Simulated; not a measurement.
One change: `CN1BC1` becomes `[GaH2][N]1BC1`.

PBE0-D4/def2-TZVP geometries, multiplicity 1.

Scalar relativity is left out up to krypton.

```json
{"property": "zero-point energy (PBE0-D4/def2-TZVP) / kJ/mol", "`CN1BC1`": "216.7"}
{"property": "HOMO–LUMO gap (PBE/def2-TZVPP) / eV", "`CN1BC1`": "5.32"}
{"property": "LUMO energy (PBE/def2-TZVPP) / eV", "`CN1BC1`": "-0.66"}
{"property": "HOMO–LUMO gap (B3LYP/def2-TZVPP) / eV", "`CN1BC1`": "7.05"}
{"property": "HOMO energy (ωB97M-V/def2-TZVPP) / eV", "`CN1BC1`": "-9.50"}
{"property": "ideal-gas entropy at 298 K and 1 bar (rigid rotor, harmonic PBE0-D4/def2-TZVP) / J/(mol·K)", "`CN1BC1`": "288"}
```

(1) What does the change do to each property? (An estimate is asked.)

Answers

(1) Computed: 
```csv
property,`[GaH2][N]1BC1`,shift
zero-point energy (PBE0-D4/def2-TZVP) / kJ/mol,151.4,-65.3
HOMO–LUMO gap (PBE/def2-TZVPP) / eV,3.91,-1.41
LUMO energy (PBE/def2-TZVPP) / eV,-2.43,-1.77
HOMO–LUMO gap (B3LYP/def2-TZVPP) / eV,5.49,-1.56
HOMO energy (ωB97M-V/def2-TZVPP) / eV,-9.78,-0.28
"ideal-gas entropy at 298 K and 1 bar (rigid rotor, harmonic PBE0-D4/def2-TZVP) / J/(mol·K)",321,33
```

With PBE0 the HOMO falls by 0.33 eV and the LUMO falls by 1.89 eV, so the gap narrows by about 1.56 eV. PBE moves the HOMO by -0.35 eV and ωB97M-V by -0.28 eV. The zero-point energy changes by -65.3 kJ/mol with -3 modes.

B3LYP here is the variant with VWN-RPA as its local correlation; programs differ in this.

Positive LUMOs are unbound, so they and the gaps depend on the basis.

Wall-clock times of runs on species here (9 to 10 atoms): PBE0-D4/def2-TZVPP single point (2 runs), 2.2 to 4.2 s each; B97M-V/def2-TZVPP single point (2 runs), 8 to 14 s each; wB97M-V/def2-TZVPP single point (2 runs), 11 to 18 s each; PBE0-D4/def2-TZVP relaxation (2 runs), 12 to 68 s each; PBE0-D4/def2-TZVP vibrational analysis (2 runs), 1.7 to 3.1 min each. They ran on 2 threads of Arm Neoverse V1 or Arm Neoverse V2. The hosts were shared with other jobs. The program was a development build.
